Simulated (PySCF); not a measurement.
**Electronic absorption of Cu(hfac)(CO)**

Species: Cu(hfac)(CO), C₆HCuF₆O₃ (singlet state).
SMILES: `[O+]#[C-]->[Cu]1[O]C(=CC(=[O]->1)C(F)(F)F)C(F)(F)F`

Computed with TDDFT CAM-B3LYP/def2-SVPD, vertical, gas phase, core orbitals frozen in the response in PySCF. Isolated species at its PBE0-D3(BJ)/def2-SVP geometry, gas phase.

| state | E (eV) | λ (nm) | f | \|μ\| (D) | main configurations (H = HOMO, L = LUMO) |
| --- | --- | --- | --- | --- | --- |
| S1 | 3.97 | 312.1 | 0.0005 | 0.18 | H-1→L (94%) |
| S2 | 4.15 | 298.9 | 0.0001 | 0.07 | H-1→L+1 (84%) |
| S3 | 4.65 | 266.7 | 0.208 | 3.43 | H→L (88%) |
| S4 | 4.82 | 257.2 | 0.014 | 0.86 | H-2→L+1 (86%) |
| S5 | 4.84 | 256.0 | 0.0029 | 0.40 | H-1→L+2 (38%), H→L+1 (33%), H-5→L+1 (19%) |
| S6 | 5.08 | 244.1 | 0.035 | 1.34 | H-2→L+2 (82%) |
| S7 | 5.28 | 234.8 | 0.010 | 0.71 | H-3→L+1 (67%) |
| S8 | 5.29 | 234.5 | 0.0013 | 0.25 | H-2→L (60%), H-3→L+1 (9%), H-6→L (9%) |
| S9 | 5.30 | 233.8 | 0.028 | 1.18 | H-4→L+1 (80%) |
| S10 | 5.33 | 232.5 | 0.0002 | 0.10 | H→L+2 (62%), H-5→L+2 (32%) |
| S11 | 5.45 | 227.6 | 0.175 | 2.91 | H→L+1 (61%), H-1→L+2 (26%) |
| S12 | 5.64 | 219.7 | 0.0070 | 0.57 | H-3→L+2 (76%), H-4→L+1 (9%) |
| S13 | 5.67 | 218.8 | 0.0027 | 0.35 | H-4→L+2 (90%) |
| S14 | 5.95 | 208.2 | 0.0000 | 0.02 | H-3→L (63%), H-2→L (19%) |
| S15 | 6.17 | 201.0 | 0.0000 | 0.01 | H-5→L+2 (63%), H→L+2 (34%) |

Triplets, Tamm–Dancoff:

```json
{"state": "T1", "E (eV)": "2.87", "λ (nm)": "431.5", "main configurations (H = HOMO, L = LUMO)": "H→L (97%)"}
{"state": "T2", "E (eV)": "3.68", "λ (nm)": "336.6", "main configurations (H = HOMO, L = LUMO)": "H-1→L (91%)"}
{"state": "T3", "E (eV)": "4.01", "λ (nm)": "309.4", "main configurations (H = HOMO, L = LUMO)": "H-1→L+1 (82%), H-7→L+1 (8%)"}
{"state": "T4", "E (eV)": "4.07", "λ (nm)": "304.6", "main configurations (H = HOMO, L = LUMO)": "H-1→L+2 (78%), H-7→L+2 (11%), H-6→L+2 (8%)"}
```

The lowest singlet comes at 312 nm (383 kJ/mol) in the ultraviolet; it is dark (f under 0.0005); its leading configuration is HOMO-1→LUMO (94%). The strongest level in the table is S3 at 4.65 eV (267 nm, f = 0.208). S7/S8 lie within about 0.01 eV of each other. For S1 the Löwdin share of copper is 32% in HOMO-1 and at most 16% in LUMO; for S3 the Löwdin share of copper is at most 12% in HOMO and at most 16% in LUMO. The listed states span 2.20 eV, and the widest gap between neighbours is 0.50 eV (S2 to S3). Orbital energies (eV): HOMO-3 -11.01, HOMO-2 -10.43, HOMO-1 -9.33, HOMO -8.99, LUMO -1.46, LUMO+1 -1.41, LUMO+2 -0.98. Weighted by f, the mean energy of these states is 5.05 eV. No computed singlet lies in the visible range (380 to 750 nm); the lowest, at 312 nm, stands 0.71 eV above its violet end (3.26 eV); a Tamm–Dancoff triplet lies at 431 nm, without intensity as long as spin–orbit coupling is left out. Only the lowest 15 singlets were computed, as vertical energies without vibronic structure.

Run time: the TDDFT CAM-B3LYP/def2-SVPD run behind this (17 atoms in its input) took 3.4 min on 2 threads of Intel Xeon Platinum 8488C, with a peak memory of 3.2 GiB. The host was shared, so the time is rough.
